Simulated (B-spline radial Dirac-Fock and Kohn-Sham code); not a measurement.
**Radiative decay of the 3d5/2 hole in Ds⁵⁺**

System: darmstadtium as Ds⁵⁺, configuration 1s2 2s2 2p6 3s2 3p6 3d10 4s2 4p6 4d10 4f14 5s2 5p6 5d10 5f14 6s2 6p6 6d5 (predicted ground configuration).

The computed values come from a radial B-spline solver: a relativistic independent-particle model: LDA orbitals of the hole state, radiative multipoles to third order, Auger rates from the Coulomb interaction with a continuum orbital, Dirac-Fock energies.

| line | multipole | energy (eV) | width (meV) | share (%) |
| --- | --- | --- | --- | --- |
| Mζ1 (M5-N3) | E1 | 3953.9 | 12.5 | 2.37 |
| Mα2 (M5-N6) | E1 | 4932.0 | 21.4 | 4.06 |
| Mα1 (M5-N7) | E1 | 4963.2 | 420 | 79.6 |
| M5-O3 | E1 | 5442.2 | 3.29 | 0.624 |
| M5-O6 | E1 | 5816.1 | 3.35 | 0.635 |
| M5-O7 | E1 | 5821.3 | 66.2 | 12.6 |
| M5-P3 | E1 | 5831.2 | 0.650 | 0.123 |

The listed lines hold 100.0 % of the radiative rate. The radiative width is 0.527 eV in the length form and 0.529 eV in the velocity form; the two differ because the transition energies are not eigenvalue differences of the potential that gave the orbitals.
